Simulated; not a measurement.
`C/C=N\[SiH2]C` → 3 C• + 9 H• + N• + Si•  (atomization)

Isolated molecules relaxed with PBE0-D4/def2-TZVP; ΔE leaves out vibrations. CCSD(T)/CBS is the MP2 limit (def2-TZVPP, def2-QZVPP) plus CCSD(T) − MP2 in def2-TZVPP, frozen cores. This one scheme is used for every species, atoms too. For atomizations the MP2-based limit and the directly extrapolated one differ by several kJ/mol either way, and by 10 to 25 for some Ge, Se and Sn compounds, so smaller differences from it don't rank the levels. Functionals use def2-TZVPP. B3LYP here is the variant with VWN-RPA as its local correlation; programs differ in this. HSE06 is defined as in plane-wave codes. Open shells (•) are unrestricted, without spin–orbit coupling. Spin–orbit coupling would lower the free atoms: a little for C, Si. One conformer a species, not always the lowest.

```csv
level,ΔE (kJ/mol),difference from CCSD(T)/CBS
LDA (SPW92),5972.8,694.3
PBE-D4,5370.1,91.6
revPBE-D4,5261.1,-17.4
BLYP-D4,5285.9,7.4
r2SCAN-D4,5285.3,6.8
PBE0-D4,5295.3,16.8
B3LYP-D4,5303.3,24.8
r2SCANh-D4,5260.0,-18.5
r2SCAN0-D4,5224.0,-54.5
CAM-B3LYP-D4,5317.0,38.5
ωB97X-V,5301.0,22.5
ωB97M-V,5300.8,22.3
PBE-QIDH,5248.3,-30.2
PBE,5343.2,64.7
revPBE,5175.7,-102.8
BLYP,5226.9,-51.6
r2SCAN,5278.4,-0.1
PBE0,5272.6,-5.9
B3LYP,5260.5,-18.0
r2SCANh,5252.6,-25.9
r2SCAN0,5215.9,-62.6
HSE06,5277.7,-0.8
BHLYP,5143.1,-135.4
CAM-B3LYP,5294.1,15.6
LC-ωPBE,5259.9,-18.6
HF/def2-SVP,3927.9,-1350.6
MP2/def2-SVP,5024.4,-254.1
CCSD/def2-SVP,4954.5,-324.0
CCSD(T)/def2-SVP,5004.1,-274.4
HF/def2-TZVPP,3906.7,-1371.8
MP2/def2-TZVPP,5191.2,-87.3
SCS-MP2/def2-TZVPP,5202.6,-75.9
CCSD/def2-TZVPP,5080.5,-198.0
CCSD(T)/def2-TZVPP,5149.0,-129.5
HF/def2-QZVPP,3914.4,-1364.1
MP2/def2-QZVPP,5268.2,-10.3
SCS-MP2/def2-QZVPP,5290.5,12.0
HF/CBS(def2),3915.6,-1362.9
MP2/CBS(def2),5320.8,42.3
CCSD/CBS(def2),5210.1,-68.4
CCSD(T)/CBS,5278.5,0
```

Largest T1 diagnostic among the species: 0.012.

From BLYP to BHLYP (50 % exact exchange), in def2-TZVPP and without D4, ΔE moves by −83.8 kJ/mol: exact exchange takes away binding that semilocal exchange gives to molecules. In def2-TZVPP, CCSD(T) changes the Hartree–Fock value by +1242.3 kJ/mol (the triples alone add +68.5 kJ/mol) and MP2 changes it by +1284.5 kJ/mol; breaking electron pairs costs correlation energy, which Hartree–Fock lacks. Leaving LDA and LC-ωPBE aside and taking each functional with its dispersion term where it has one, the values, not all of them listed here, spread over 195.6 kJ/mol, from BHLYP-D4 to PBE-D4. LDA lies +629.6 kJ/mol from PBE without D4, its usual overbinding.

Wall-clock times of runs on species here (14 atoms): BLYP-D4/def2-TZVPP single point, 2.6 s; PBE0-D4/def2-TZVPP single point, 3.6 s; r2SCAN-D4/def2-TZVPP single point, 6 s; CCSD(T)/def2-SVP single point, 9 s; wB97M-V/def2-TZVPP single point, 15 s; CCSD(T)/def2-TZVPP single point, 5.1 min. They ran on 4 threads of Arm Neoverse V1. The hosts were shared with other jobs. The program was a development build.
